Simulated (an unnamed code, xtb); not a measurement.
Ranking isomers of C6H4ClNO

6 gas-phase structures of C6H4ClNO, from a drawn sample of its isomers (lower ones may exist). Each was relaxed with GFN2-xTB:

A. `N#CC1=COC=C(Cl)C1`, a singlet
B. `CC#Cc1cnc(Cl)o1`, a singlet
C. `N#CC1=COCC=C1Cl`, a singlet
D. `Cc1occ(C#N)c1Cl`, a singlet
E. `N#CC1=C(Cl)C(=O)CC1`, a singlet
F. `N#C[C@@H]1C=COC=C1Cl`, a singlet

Task: Make a reasoned guess at their ranking by r2SCAN-D4/def2-SVP single-point energy.

Result: Calculated order at r2SCAN-D4/def2-SVP: E (0.0), D (4.2), A (18.0), C (22.0), F (26.2), B (29.8) kcal/mol.

Energies above the lowest of each column, in kcal/mol; the last columns are at B3LYP/def2-SVP geometries and were run for some of them only (a dash: not run or not comparable):

| structure | GFN2-xTB | HF/STO-3G | r2SCAN-D4/def2-SVP | B3LYP/def2-SVP | CCSD(T)/def2-SVP + ΔMP2/def2-TZVPP |
| --- | --- | --- | --- | --- | --- |
| E | 10.4 | 7.1 | 0.0 | 0.0 | 0.0 |
| D | 0.0 | 0.0 | 4.2 | 2.0 | 4.7 |
| A | 15.3 | 17.2 | 18.0 | 15.9 | 17.2 |
| C | 19.4 | 22.6 | 22.0 | – | – |
| F | 20.5 | 24.5 | 26.2 | – | – |
| B | 9.5 | 39.4 | 29.8 | – | – |

CCSD(T)/def2-SVP + ΔMP2/def2-TZVPP puts E lowest of those it was run on; GFN2-xTB picks D, HF/STO-3G picks D. Flexible structures stand in one conformer each, not always the lowest. Frequencies (GFN2-xTB) were run for A, D, E alone. ΔMP2 is the change of the MP2 energy from the smaller to the larger basis.

Over these structures GFN2-xTB departs from r2SCAN-D4/def2-SVP by 5.9 kcal/mol on average once a common shift is removed. The r2SCAN-D4/def2-SVP energy: about 2.1 s on a shared host (unnamed code).

Hardware for the timed runs behind this: 4 threads of Arm Neoverse V1. The machines were shared, and the unnamed code was a development build.
